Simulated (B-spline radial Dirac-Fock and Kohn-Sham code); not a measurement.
**Elastic scattering of 2.11 keV electrons by the Md atom**

The computed values come from a radial atomic solver: relativistic (Dirac) partial waves in the static field of the Dirac-Fock atom with Furness-McCarthy exchange, without polarisation or absorption potentials.

Input file task.json (cfg lists n, l and occupation; rrms is the nuclear radius in fm):

```json
{"items": [{
  "Z": 101,
  "q": 0,
  "cfg": [[1, 0, 2], [2, 0, 2], [2, 1, 6], [3, 0, 2], [3, 1, 6], [3, 2, 10], [4, 0, 2], [4, 1, 6], [4, 2, 10], [4, 3, 14], [5, 0, 2], [5, 1, 6], [5, 2, 10], [5, 3, 13], [6, 0, 2], [6, 1, 6], [7, 0, 2]],
  "A": 258,
  "rrms": 5.8921,
  "do": "elastic",
  "energies": [[2110.0, 0]],
  "theta": [0, 0.5, 1, 2, 4, 8, 12, 16, 24, 32, 45, 60, 75, 90, 105, 120, 135, 150, 165, 180]
}]}
```

Launch: `python xray2_run.py task.json out`

| θ (°) | dσ/dΩ (a₀²/sr) | Sherman function |
| --- | --- | --- |
| 0 | 315 | 0.000 |
| 0.5 | 307 | 0.000 |
| 1 | 284 | 0.000 |
| 2 | 214 | 0.000 |
| 4 | 95.4 | 0.000 |
| 8 | 22.7 | -0.002 |
| 12 | 7.11 | -0.004 |
| 16 | 3.04 | -0.002 |
| 24 | 1.11 | 0.024 |
| 32 | 0.545 | 0.034 |
| 45 | 0.208 | -0.092 |
| 60 | 0.123 | -0.030 |
| 75 | 0.0925 | 0.250 |
| 90 | 0.0231 | 0.112 |
| 105 | 0.0571 | -0.313 |
| 120 | 0.130 | -0.024 |
| 135 | 0.0374 | 0.182 |
| 150 | 0.0604 | -0.239 |
| 165 | 0.483 | -0.055 |
| 180 | 0.785 | 0.000 |

The total elastic cross section is 8.35 a₀², the first transport cross section 1.46 a₀² and the second, weighted with (3/2) sin²θ, 1.44 a₀². The mean deflection is ⟨1 − cos θ⟩ = 0.175, and 7.4 % of the collisions scatter beyond 90°.

On this grid of angles the cross section has minima near 90°, 135°.
